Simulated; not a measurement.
`N[SiH2]B(F)F` + `C=N` → `C=NB(F)F` + `N[SiH3]` at 700 K and 1 bar (cleavage of the B–Si bond).

Isolated molecules relaxed with PBE0-D4/def2-TZVP; ΔE leaves out vibrations. CBS: MP2 limit from def2 TZ/QZ plus the TZ coupled-cluster correction, frozen cores. This one scheme is used for every species. One conformer a species, not always the lowest.

```json
{"species": "`N[SiH2]B(F)F`", "CCSD(T)/CBS energy (Eh)": "-570.70466", "H − E (kJ/mol)": "213.3", "S (J/(mol·K))": "467.6"}
{"species": "`C=N`", "CCSD(T)/CBS energy (Eh)": "-94.52360", "H − E (kJ/mol)": "135.6", "S (J/(mol·K))": "268.6"}
{"species": "`C=NB(F)F`", "CCSD(T)/CBS energy (Eh)": "-318.45710", "H − E (kJ/mol)": "161.8", "S (J/(mol·K))": "384.8"}
{"species": "`N[SiH3]`", "CCSD(T)/CBS energy (Eh)": "-346.80422", "H − E (kJ/mol)": "180.7", "S (J/(mol·K))": "336.3"}
```

H − E and S are ideal-gas, rigid-rotor, harmonic terms from PBE0-D4/def2-TZVP, for one conformer and one mirror image of each species. 1 Eh = 2625.50 kJ/mol, R = 8.31446 J/(mol·K).

By hand: ΔE, ΔH, ΔS and ΔG.

ΔE = (-318.45710) + (-346.80422) − (-570.70466) − (-94.52360) = -0.03306 Eh = -86.8 kJ/mol. Δ(H − E) = 161.8 + 180.7 − 213.3 − 135.6 = -6.4, so ΔH = -93.2 kJ/mol. ΔS = 384.8 + 336.3 − 467.6 − 268.6 = -15.1 J/(mol·K). ΔG = -93.2 − 700 × (-15.1)/1000 = -82.6 kJ/mol.

By hand: the equilibrium constant, and the temperature at which ΔG would vanish if ΔH and ΔS stayed fixed.

log₁₀ K = −ΔG/(RT ln 10) = 6.2. ΔG = 0 at ΔH/ΔS = 6172 K, far beyond where these terms or the molecules hold.

ΔH outweighs TΔS. A doubt of 5 kJ/mol in ΔE shifts log₁₀ K by 0.4 here. Other conformers and mirror images would add mixing entropy, several J/(mol·K) or more a flexible species. Modes under 60 cm⁻¹, often nearly free rotors, make the harmonic entropy too high. These are equilibria of isolated gas molecules and say nothing of rates. Largest T1 diagnostic: 0.013 (customary marks: 0.02 for closed shells, 0.045 for open ones).

Wall times of runs on species here (5 to 9 atoms): PBE0-D4/def2-TZVP relaxation (4 runs), 4 to 28 s each; PBE0-D4/def2-TZVP vibrational analysis (4 runs), 11 to 74 s each. They ran on 2 to 4 threads of AMD EPYC 9R45 or Arm Neoverse V2 (where recorded). Some hosts were shared, so the times are rough. The program was a development build.
